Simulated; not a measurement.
The numbers below are computed, except where a source is named.
Task: All-electron atom: No2+ in [Rn] 5f11 6d3 (not the ground configuration). Code: a radial shooting solver on a logarithmic mesh with Libxc functionals. Model: scalar-relativistic Kohn-Sham, r2SCAN, spin-unpolarised, spherical densities, finite nucleus; meta-GGA in the generalised Kohn-Sham scheme; Fermi nuclear charge, rms radius 5.9 fm (estimated from 0.836 A^(1/3) + 0.57 fm). Some entries of the table are withheld. Estimate them.

orbital,occ.,eigenvalue (hartree),<r> (bohr)
1s,2,-5517.138,0.01161
2s,2,(1),(2)
2p,6,(3),0.04691
3s,2,-282.1642,0.1260
3p,6,-222.4319,0.1328
3d,10,-178.5971,0.1217
4s,2,-77.18440,0.2701
4p,6,-57.71333,0.2955
4d,10,-40.92153,0.3054
4f,14,-24.19064,0.2945
5s,2,-18.82883,0.5468
5p,6,-12.57220,0.6205
5d,10,-6.72619,0.7110
6s,2,-3.41613,1.178
6p,6,-1.88088,1.468
5f,11,-1.33532,0.9604
6d,3,-0.63470,2.238

Result: 
(1) 2s eigenvalue (hartree): -1077.393
(2) 2s <r> (bohr): 0.04869
(3) 2p eigenvalue (hartree): -857.7734

Timing: the run behind this needed 0.17 s of wall time on one thread of Intel Xeon Platinum 8488C. The host was shared, so the time is rough.
